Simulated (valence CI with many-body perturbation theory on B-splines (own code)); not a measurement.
**Rn⁴⁴⁺: what each term of the Hamiltonian does**

Computed by configuration interaction combined with many-body perturbation theory (CI+MBPT): six valence electrons over a frozen Dirac-Fock core [Kr], a basis of 7 s, 7 p, 8 d, 6 f, 4 g, 1 h functions for each j, with the one-electron correlation potential Σ1, the two-electron term Σ2, the three-electron term Σ3, Breit, model QED; selected CI, second order for the rest, scaled by the run's own slope (own B-spline code, finite nucleus).

No measured spectrum was set against this ion. As an estimate, large intervals hold to a few tenths of a per cent, small ones and those within an open d or f shell to about a per cent. Among the levels kept, up to 700 cm⁻¹ of a level comes from second order outside the variational space, and about a tenth of that is noise between levels of different J, which matters for small intervals. The list stops below the first excitations out of the core. Only levels of the ground parity were solved; by the run's estimate the other parity begins above the list, which can be wrong where configurations are misplaced.

Each rung adds one term. CI alone is the Dirac-Coulomb CI over the frozen core; QED comes last and gives the full result, which names the levels. Energies are above (4d3/2^4 4d5/2^2) J=4 on the same rung, in eV.

Levels are named by their leading jj configuration (3d3/2^4 stands for four electrons in 3d with j = 3/2), which in mixed levels can hold well under half, so a name can repeat and another be missing. Letters in brackets count levels of one name in rising energy.

```tsv
Level	CI alone
(4d3/2^4 4d5/2^2) J=2	3.54
(4d3/2^4 4d5/2^2) J=0	12.02
(4d3/2^3 4d5/2^3) J=3 [a]	35.74
(4d3/2^3 4d5/2^3) J=4 [a]	36.67
(4d3/2^3 4d5/2^3) J=1 [a]	37.93
(4d3/2^3 4d5/2^3) J=5	41.23
(4d3/2^3 4d5/2^3) J=6	41.81
(4d3/2^3 4d5/2^3) J=2 [a]	43.98
(4d3/2^3 4d5/2^3) J=3 [b]	44.83
(4d3/2^3 4d5/2^3) J=0	48.76
(4d3/2^3 4d5/2^3) J=1 [b]	50.98
(4d3/2^3 4d5/2^3) J=4 [b]	51.70
(4d3/2^3 4d5/2^3) J=2 [b]	51.56
(4d3/2^3 4d5/2^3) J=3 [c]	52.37
(4d3/2^2 4d5/2^4) J=2 [a]	74.49
(4d3/2^2 4d5/2^4) J=0 [a]	75.66
```

Question: What do these energies become with core correlation, Breit and QED?

Answer: (4d3/2^4 4d5/2^2) J=2 3.49 (-0.044); (4d3/2^4 4d5/2^2) J=0 12.26 (+0.246); (4d3/2^3 4d5/2^3) J=3 [a] 35.73 (-0.010); (4d3/2^3 4d5/2^3) J=4 [a] 36.42 (-0.249); (4d3/2^3 4d5/2^3) J=1 [a] 38.01 (+0.089); (4d3/2^3 4d5/2^3) J=5 40.43 (-0.803); (4d3/2^3 4d5/2^3) J=6 40.77 (-1.045); (4d3/2^3 4d5/2^3) J=2 [a] 43.39 (-0.594); (4d3/2^3 4d5/2^3) J=3 [b] 44.20 (-0.627); (4d3/2^3 4d5/2^3) J=0 47.88 (-0.883); (4d3/2^3 4d5/2^3) J=1 [b] 50.33 (-0.650); (4d3/2^3 4d5/2^3) J=4 [b] 50.80 (-0.891); (4d3/2^3 4d5/2^3) J=2 [b] 50.91 (-0.643); (4d3/2^3 4d5/2^3) J=3 [c] 51.46 (-0.913); (4d3/2^2 4d5/2^4) J=2 [a] 74.35 (-0.135); (4d3/2^2 4d5/2^4) J=0 [a] 75.73 (+0.075).

Question: How does the ionisation energy move along the ladder, and which term matters most?

Answer: CI alone 2288.1, + Σ1 2290.8, + Σ2 2295.1, + Σ3 2295.2, + Breit 2294.1, + QED 2294.2 eV. The largest step is Σ2, 4.3 eV. NIST lists 2293 ± 4 eV (theoretical).

The run behind this took 17 min of wall time on one thread of Intel Xeon at 2.3 GHz. The host was shared with other jobs.
